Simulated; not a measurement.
Correlation energies from several functionals, in hartree. Species: K [Ar] 4s1; Mt4+ [Rn] 5f14 6d5; Tb4+ [Xe] 4f7. Calculated with a radial shooting solver on a logarithmic mesh with Libxc functionals: non-relativistic Kohn-Sham, LDA (Slater exchange, Perdew-Wang correlation), spin-polarised, spherical densities, point nucleus. Every spin shell is full or empty, so the densities are truly spherical. Functionals are evaluated on that one density, not self-consistently.

| functional | K | Mt4+ | Tb4+ |
|---|---|---|---|
| PW92 | -1.4887 | -11.601 | -6.2279 |
| VWN5 | -1.4955 | -11.646 | -6.2545 |
| Wigner | -0.94794 | -5.6435 | -3.2334 |
| Chachiyo | -1.4626 | -11.485 | -6.1461 |
| PBEsol | -0.84865 | -7.7932 | -3.9913 |
| LYP | -0.78206 | -5.9030 | -3.2442 |
| P86 | -0.83301 | -7.8328 | -4.0018 |
| PW91 | -0.79840 | -7.5012 | -3.8248 |
| TPSS | -0.73259 | -7.0062 | -3.5460 |
| SCAN | -0.72315 | -7.0563 | -3.5696 |
| Tao-Mo | -0.67431 | -6.8917 | -3.4506 |

Time and hardware: 3 timed runs behind this took 0.1 to 0.23 s of wall time each, on one thread (processor not recorded).
